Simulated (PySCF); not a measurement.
Isomers of C8H14Si, mass 138.086 u with the commonest isotopes. Theory: PBE0/pcSseg-1 in PySCF (dipole) on a GFN2-xTB geometry, gas phase. One conformer each, none proved a minimum here; rigid rotors.

Question: Order these by radius of gyration √(Σ m r²/M), smallest first.
A. `[CH3:1][C:2]1=[CH:3][C@@H:4]1[C@:5]1([CH3:6])[CH2:7][CH2:8][SiH2:9]1` with C3–C4–C5–C6 -153°, C2–C3–C4–C5 107°, C4–C5–C7–C8 -133°, C5–C7–C8–Si9 12°, C7–C8–Si9–C5 -9°
B. `[CH2:1]=[CH:2][SiH2:3][C:4]1=[C:5]([CH2:6][CH3:7])[CH2:8][CH2:9]1` with C1–C2–Si3–C4 -11°, C2–Si3–C4–C5 100°, C4–C5–C6–C7 -96°
C. `[CH3:1][CH2:2][C:3]1=[CH:4][SiH2:5][CH:6]=[CH:7][C@H:8]1[CH3:9]` with C1–C2–C3–C4 98°, C3–C4–Si5–C6 20°, C4–Si5–C6–C7 -20°, C6–C7–C8–C9 -87°, C2–C3–C8–C7 146°
D. `[CH:1]#[C:2][C@@:3]([CH3:4])([SiH2:5][CH3:6])[C:7](=[CH2:8])[CH3:9]` with C2–C3–Si5–C6 63°, C2–C3–C7–C8 -22°
E. `[CH3:1][CH2:2][C:3]1=[CH:4][C@@H:5]2[CH2:6][SiH2:7][C@H:8]1[CH2:9]2` with C1–C2–C3–C4 4°
F. `[CH2:1]=[CH:2][CH2:3][C:4]1=[CH:5][C@@H:6]([CH3:7])[SiH2:8][CH2:9]1` with C1–C2–C3–C4 -118°, C2–C3–C4–C5 -110°
G. `[CH2:1]=[CH:2][C@@H:3]1[SiH2:4][CH2:5][C@H:6]1[C:7](=[CH2:8])[CH3:9]` with C1–C2–C3–Si4 -116°, C5–C6–C7–C8 51°

Answer: E (2.077 Å), D (2.115 Å), A (2.151 Å), C (2.177 Å), G (2.257 Å), B (2.298 Å), F (2.403 Å).

Question: Order these by dipole moment, smallest first.
A. `[CH3:1][CH2:2][C:3]1=[CH:4][SiH2:5][CH:6]=[CH:7][C@H:8]1[CH3:9]` with C1–C2–C3–C4 98°, C3–C4–Si5–C6 20°, C4–Si5–C6–C7 -20°, C6–C7–C8–C9 -87°, C2–C3–C8–C7 146°
B. `[CH3:1][C:2]1=[CH:3][C@@H:4]1[C@:5]1([CH3:6])[CH2:7][CH2:8][SiH2:9]1` with C3–C4–C5–C6 -153°, C2–C3–C4–C5 107°, C4–C5–C7–C8 -133°, C5–C7–C8–Si9 12°, C7–C8–Si9–C5 -9°
C. `[CH2:1]=[CH:2][CH2:3][C:4]1=[CH:5][C@@H:6]([CH3:7])[SiH2:8][CH2:9]1` with C1–C2–C3–C4 -118°, C2–C3–C4–C5 -110°
D. `[CH2:1]=[CH:2][C@@H:3]1[SiH2:4][CH2:5][C@H:6]1[C:7](=[CH2:8])[CH3:9]` with C1–C2–C3–Si4 -116°, C5–C6–C7–C8 51°
E. `[CH2:1]=[CH:2][SiH2:3][C:4]1=[C:5]([CH2:6][CH3:7])[CH2:8][CH2:9]1` with C1–C2–Si3–C4 -11°, C2–Si3–C4–C5 100°, C4–C5–C6–C7 -96°
F. `[CH3:1][CH2:2][C:3]1=[CH:4][C@@H:5]2[CH2:6][SiH2:7][C@H:8]1[CH2:9]2` with C1–C2–C3–C4 4°

Answer: C (0.19 D), F (0.32 D), D (0.59 D), B (0.84 D), E (1.08 D), A (1.44 D).

Question: Order these by rotational constant C, smallest first.
A. `[CH3:1][C:2]1=[CH:3][C@@H:4]1[C@:5]1([CH3:6])[CH2:7][CH2:8][SiH2:9]1` with C3–C4–C5–C6 -153°, C2–C3–C4–C5 107°, C4–C5–C7–C8 -133°, C5–C7–C8–Si9 12°, C7–C8–Si9–C5 -9°
B. `[CH2:1]=[CH:2][CH2:3][C:4]1=[CH:5][C@@H:6]([CH3:7])[SiH2:8][CH2:9]1` with C1–C2–C3–C4 -118°, C2–C3–C4–C5 -110°
C. `[CH:1]#[C:2][C@@:3]([CH3:4])([SiH2:5][CH3:6])[C:7](=[CH2:8])[CH3:9]` with C2–C3–Si5–C6 63°, C2–C3–C7–C8 -22°
D. `[CH2:1]=[CH:2][C@@H:3]1[SiH2:4][CH2:5][C@H:6]1[C:7](=[CH2:8])[CH3:9]` with C1–C2–C3–Si4 -116°, C5–C6–C7–C8 51°
E. `[CH2:1]=[CH:2][SiH2:3][C:4]1=[C:5]([CH2:6][CH3:7])[CH2:8][CH2:9]1` with C1–C2–Si3–C4 -11°, C2–Si3–C4–C5 100°, C4–C5–C6–C7 -96°
F. `[CH3:1][CH2:2][C:3]1=[CH:4][SiH2:5][CH:6]=[CH:7][C@H:8]1[CH3:9]` with C1–C2–C3–C4 98°, C3–C4–Si5–C6 20°, C4–Si5–C6–C7 -20°, C6–C7–C8–C9 -87°, C2–C3–C8–C7 146°
G. `[CH3:1][CH2:2][C:3]1=[CH:4][C@@H:5]2[CH2:6][SiH2:7][C@H:8]1[CH2:9]2` with C1–C2–C3–C4 4°

Answer: B (679.3 MHz), D (787.0 MHz), E (809.6 MHz), F (881.1 MHz), A (941.4 MHz), G (983.7 MHz), C (1080 MHz).

```csv
SMILES,point group,Ia (u·Å²),Ib (u·Å²),Ic (u·Å²),κ,μa (D),μb (D),μc (D)
CCC1=C[C@@H]2C[SiH2][C@H]1C2,C1,210.71,466.46,513.77,-0.86,0.27,0.13,0.10
CC1=C[C@@H]1[C@]1(C)CC[SiH2]1,C1,223.12,517.62,536.85,-0.95,0.79,0.14,0.25
C=C[C@@H]1[SiH2]C[C@H]1C(=C)C,C1,309.92,455.19,642.19,-0.23,0.26,0.23,0.47
C=C[SiH2]C1=C(CC)CC1,C1,299.26,535.14,624.23,-0.69,0.83,0.31,0.62
C=CCC1=C[C@@H](C)[SiH2]C1,C1,198.57,652.26,743.99,-0.90,0.05,0.14,0.11
CCC1=C[SiH2]C=C[C@H]1C,C1,257.77,476.96,573.61,-0.67,1.19,0.81,0.06
C#C[C@@](C)([SiH2]C)C(=C)C,C1,362.65,405.10,467.76,0.07,0.19,0.58,0.13
```

Time and hardware: 7 timed runs behind this (PBE0/pcSseg-1 NMR shielding; inputs of 23 atoms) took 38 s to 2.4 min of wall time each (median 39 s), on one thread of various Arm Neoverse and Intel Xeon processors. The hosts were shared, so the times are rough.
